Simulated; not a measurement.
The numbers below are computed, except where a source is named.
Bh III, 105 electrons, occupied as [Ne] 3s1 3p6 3d10 4s2 4p6 4d10 4f14 5s2 5p6 5d10 5f14 6s2 6p6 6d4 7s2 (not the ground configuration).

Code: a radial shooting solver on a logarithmic mesh with Libxc functionals. Model: scalar-relativistic Kohn-Sham, PBE, spin-unpolarised, spherical densities, finite nucleus; Fermi nuclear charge, rms radius 5.97 fm (estimated from 0.836 A^(1/3) + 0.57 fm).

Energy parts (hartree):
total: -41149.2518
kinetic: 52421.6556
electron-nucleus: -107681.8521
Hartree: 14728.3614
exchange-correlation: -617.4166

Orbitals (lengths in bohr, moments of r in powers of bohr):
orbital	occ.	eigenvalue (hartree)	<r>	<r^2>	<1/r>
1s	2	-6250.200	0.01069	0.0001649	166.9
2s	2	-1249.116	0.04481	0.002410	39.44
2p	6	-969.5700	0.04409	0.002394	29.48
3s	1	-333.1860	0.1162	0.01552	14.25
3p	6	-257.8569	0.1243	0.01796	11.54
3d	10	-207.8322	0.1141	0.01519	10.47
4s	2	-93.73481	0.2476	0.06918	6.272
4p	6	-69.15801	0.2738	0.08509	5.233
4d	10	-49.96942	0.2819	0.09125	4.708
4f	14	-31.58433	0.2677	0.08271	4.376
5s	2	-23.77626	0.4923	0.2709	2.956
5p	6	-15.66796	0.5635	0.3562	2.462
5d	10	-8.78417	0.6387	0.4623	2.097
6s	2	-4.54406	1.034	1.192	1.306
6p	6	-2.48769	1.290	1.863	1.012
5f	14	-2.42390	0.7959	0.7432	1.636
6d	4	-0.89910	1.858	3.952	0.6863
7s	2	-0.89572	2.486	6.892	0.5093

The highest occupied level is 7s at -24.374 eV. The density falls to 0.001 e/bohr^3 at r = 4.08 bohr. Summed over all electrons, <r^2> = 63.88 bohr^2, which gives a Langevin (diamagnetic) susceptibility term of -50.6 x 10^-6 cm^3/mol. The electron density at the nucleus is 2.525e+07 e/bohr^3 (large components only).

Timing: the calculation behind this took 0.25 s (wall time) on one thread (processor not recorded).
